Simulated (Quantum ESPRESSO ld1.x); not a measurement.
Values are calculated unless marked as measured or tabulated.
Es V, configuration [Rn] 5f9 (the NIST ground configuration). Level of theory: Dirac Kohn-Sham, revPBE, spin-unpolarised, spherical densities, point nucleus; open shells fill j = l - 1/2 first (ld1.x of Quantum ESPRESSO 7.5).

Spin-orbit splittings of the eigenvalues, e(l+1/2) - e(l-1/2), with zeta = 2 splitting/(2l+1) and mean radii in bohr:

shell  occ.  splitting (eV)  zeta (eV)  <r> j=l-1/2  <r> j=l+1/2
2p        6            5557       3705      0.04023      0.05148
3p        6            1305      870.2       0.1228       0.1430
3d       10           252.2      100.9       0.1227       0.1285
4p        6           352.7      235.2       0.2808       0.3193
4d       10           62.85      25.14       0.3132       0.3243
4f       14           17.35      4.956       0.3076       0.3129
5p        6           90.61      60.41       0.5960       0.6764
5d       10           13.49      5.397       0.7399       0.7671
5f        9           2.013     0.5751        1.042        1.068
6p        6           15.78      10.52        1.371        1.590

The run behind this took 0.86 s of wall time on one thread (processor not recorded).
